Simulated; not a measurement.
Problem. Fr IV, 84 electrons, occupied as [Hg] 6p4 (the NIST ground configuration). All-electron calculation, Dirac Kohn-Sham, PBE, spin-unpolarised, spherical densities, point nucleus; open shells are shared between the two j in proportion to 2j + 1. Program: a radial shooting solver on a logarithmic mesh with Libxc functionals.

Spin-orbit splittings of the eigenvalues, e(l+1/2) - e(l-1/2), with zeta = 2 splitting/(2l+1) and mean radii in bohr:

| shell | occ. | splitting (eV) | zeta (eV) | <r> j=l-1/2 | <r> j=l+1/2 |
|---|---|---|---|---|---|
| 2p | 6 | 2910 | 1940 | 0.05011 | 0.05967 |
| 3p | 6 | 660.4 | 440.3 | 0.1506 | 0.1679 |
| 3d | 10 | 137.5 | 55.02 | 0.1453 | 0.1505 |
| 4p | 6 | 167.1 | 111.4 | 0.3495 | 0.3849 |
| 4d | 10 | 31.07 | 12.43 | 0.3850 | 0.3960 |
| 4f | 14 | 7.620 | 2.177 | 0.3944 | 0.4001 |
| 5p | 6 | 35.82 | 23.88 | 0.7889 | 0.8711 |
| 5d | 10 | ? | ? | 1.012 | 1.044 |
| 5f | 0 | 0.2733 | 0.07809 | 2.123 | 2.168 |
| 6p | 4 | 5.510 | 3.674 | 1.926 | 2.136 |
| 6d | 0 | 0.5300 | 0.2120 | 2.919 | 2.996 |

Estimate the 5d splitting.

Solution. 5.001 eV (zeta = 2.001 eV).

Timing: the run behind this took 0.29 s (wall time) on one thread (processor not recorded).
